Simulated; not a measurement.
Reactions of H$_{7}$SbSi$_{2}$ (`[SiH3][SbH][SiH3]`).

Isolated molecules relaxed with PBE0-D4/def2-TZVP; ΔE leaves out vibrations. CCSD(T)/CBS is the MP2 limit (def2-TZVPP, def2-QZVPP) plus CCSD(T) − MP2 in def2-TZVPP, frozen cores. This one scheme is used for every species. DFT in def2-TZVPP. B3LYP here is the variant with VWN-RPA as its local correlation; programs differ in this. def2 core potentials past Kr. For Ga, Ge, Sb outer-core shells are correlated without core-valence functions, which leaves a few kJ/mol of doubt a bond. Scalar relativity is left out up to krypton. One conformer a species, not always the lowest.

```
                                                                                  reaction  PBE0-D4 (kcal/mol)  B3LYP-D4 (kcal/mol)  CCSD(T)/CBS(def2) (kcal/mol)
                     `[SiH3][SbH][SiH3]` + `COB(O)Cl` → `C[O][SbH][SiH3]` + `OB([SiH3])Cl`                48.4                 45.8                          46.9
     `[SiH3][SbH][SiH3]` + `F[CH]1[S][GeH2]1` → `[F][SbH][SiH3]` + `[SiH3][CH]1[S][GeH2]1`               -15.7                -19.2                         -21.0
                         `[SiH3][SbH][SiH3]` + `N=CCCl` → `[SiH3][SbH][Cl]` + `N=CC[SiH3]`               -16.9                -19.9                         -18.4
       `[SiH3][SbH][SiH3]` + `F[CH2][GaH][SH]` → `[F][SbH][SiH3]` + `[SiH3][CH2][GaH][SH]`               -20.5                -23.2                         -24.4
                          `[SiH3][SbH][SiH3]` + `OC(S)S` → `OC(S)S[SiH3]` + `[SiH3][SbH2]`                -3.3                 -4.4                          -3.8
`[SiH3][SbH][SiH3]` + `N=[C]1[CH2][GeH2]1` → `[SiH3]/N=[C]1/[CH2][GeH2]1` + `[SiH3][SbH2]`                -0.7                 -3.8                          -2.0
```

Largest T1 diagnostic: 0.014, for `[F][SbH][SiH3]`.

Wall-clock times of runs on species here (7 to 12 atoms): PBE0-D4/def2-TZVPP single point (17 runs), 0.9 to 4.7 s each; PBE0-D4/def2-TZVP vibrational analysis (11 runs), 32 s to 2.7 min each. They ran on 2 to 4 threads of various AMD EPYC, Arm Neoverse and Intel Xeon processors (where recorded). Some hosts were shared, so the times are rough. The program was a development build.
